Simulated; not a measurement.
Input (B2GP-PLYP/def2-TZVPD):

Input:
```yaml
crystal:
  periodic: [false, false, false]
  atoms:
    - {symbol: I, position_ang: [-1.81007967, 0.09986649, 0.02018407]}
    - {symbol: C, position_ang: [-0.01622876, -0.88569024, -0.19891728]}
    - {symbol: I, position_ang: [1.81254116, 0.03414637, 0.01725330]}
    - {symbol: H, position_ang: [-0.03308665, -1.78854005, -0.79067678]}
basis:
  gaussian:
    orbitals: def2-TZVPD
hamiltonian:
  xc: {name: B2GP-PLYP}
magnetization: {spin_polarized: true, initial_magnetization: 1}
correlation: {electrons: outside_noble_gas}
```

Output:

```
Functional definition: B2GP-PLYP
integrals: 0.26 GiB planned
1373 factors; integrals over basis functions are off by at most 7.7e-4 eV
mean field: 1.25 GiB planned
mean field evaluation 1: about -17227.5873 eV, gradient 1.3e1 eV
mean field evaluation 2: about -17227.6055 eV, gradient 1.3e1 eV
mean field evaluation 4: about -17228.6793 eV, gradient 2.8e0 eV
mean field evaluation 8: about -17228.7771 eV, gradient 2.5e-1 eV
mean field evaluation 16: about -17228.7792 eV, gradient 1.0e-3 eV
mean field -17228.77922616 eV, -633.1459584754 hartree, gradient 7.3e-6 eV, S^2 0.767238; 0 other end points of the search recorded, 0 dependent functions left out
19 core orbitals not correlated
reference -17228.77933006 eV, -633.1459622937 hartree; 10, 9 occupied and 135, 136 virtual orbitals, 1373 factors
second order -13.41351960 eV of doubles, -0.00000000 eV of singles
Total energy: -17233.60819712 eV, -633.3234198850 hartree
```

It need not be the lowest isomer of its formula.
